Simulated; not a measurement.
Stepwise reaction of `[CH3][Ga]([CH3])[F]` with hydrogen sulfide, as a gas-phase model of exchange steps in deposition or etching. ΔE in kJ/mol.

Isolated molecules relaxed with PBE0-D4/def2-TZVP; ΔE leaves out vibrations. CCSD(T)/CBS adds triple-zeta CCSD(T) − MP2 to the extrapolated MP2 energy (def2 sets, frozen cores). This one scheme is used for every species. DFT in def2-TZVPP. B3LYP here is the variant with VWN-RPA as its local correlation; programs differ in this. For Ga outer-core shells are correlated without core-valence functions, which leaves a few kJ/mol of doubt a bond. Scalar relativity is left out up to krypton. One conformer a species, not always the lowest.

```csv
step,reaction,PBE-D4,B3LYP-D4,ωB97M-V,CCSD(T)/CBS
2,`[CH3][Ga]([F])[SH]` + H₂S → `[F][Ga]([SH])[SH]` + CH₄,-93.3,-94.5,-91.0,-89.6
```

Question: Give the row of step 1, `[CH3][Ga]([CH3])[F]` + H₂S → `[CH3][Ga]([F])[SH]` + CH₄. (An estimate is asked.)

Answer: Computed: 
| step | reaction | PBE-D4 | B3LYP-D4 | ωB97M-V | CCSD(T)/CBS |
| --- | --- | --- | --- | --- | --- |
| 1 | `[CH3][Ga]([CH3])[F]` + H₂S → `[CH3][Ga]([F])[SH]` + CH₄ | -106.2 | -107.5 | -103.4 | -103.4 |

Question: By hand: ΔE of the 2 steps together at CCSD(T)/CBS.

Answer: (-103.4) + (-89.6) = -193.0 kJ/mol, or -96.5 kJ/mol a step.

In ΔE each step is higher than the one before. All are downhill at CCSD(T)/CBS. PBE-D4 differs from CCSD(T)/CBS by -3.7 to -2.8 kJ/mol a step. Isolated molecules leave out the surface, adducts and barriers. Largest T1 diagnostic: 0.013.

Wall-clock times of runs on species here (3 to 10 atoms): PBE-D4/def2-TZVPP single point (5 runs), 0.2 to 1.9 s each; B3LYP-D4/def2-TZVPP single point (5 runs), 0.25 to 3.6 s each; PBE0-D4/def2-TZVP relaxation (5 runs), 0.6 to 90 s each; PBE0-D4/def2-TZVP vibrational analysis (5 runs), 1.7 to 93 s each. They ran on 2 to 4 threads of Arm Neoverse V1 or Arm Neoverse V2 (where recorded). Some hosts were shared with other jobs. The program was a development build.
